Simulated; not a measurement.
Task: Spin polarisation of the 4f10 shell in Dy2+. Start: [Xe] 4f(up 5, down 5); electrons of 4f are moved from spin down to spin up, other shells keep equal spins. All-electron calculation, scalar-relativistic Kohn-Sham, PBE, spin-polarised, spherical densities, finite nucleus; Fermi nuclear charge, rms radius of each element as measured or else 0.836 A^(1/3) + 0.57 fm. Program: a radial shooting solver on a logarithmic mesh with Libxc functionals. Estimate the energy gained and the exchange splitting at a moment of 4 Bohr magnetons.

Result: At moment 4 the spin-polarisation energy is -2.935 eV and the 4f exchange splitting 2.930 eV, that is 0.732 eV per Bohr magneton; E = -I m^2/4 would give I = 0.734 eV.

Timing: two timed runs behind this took 0.34 s of wall time each, on one thread (processor not recorded).
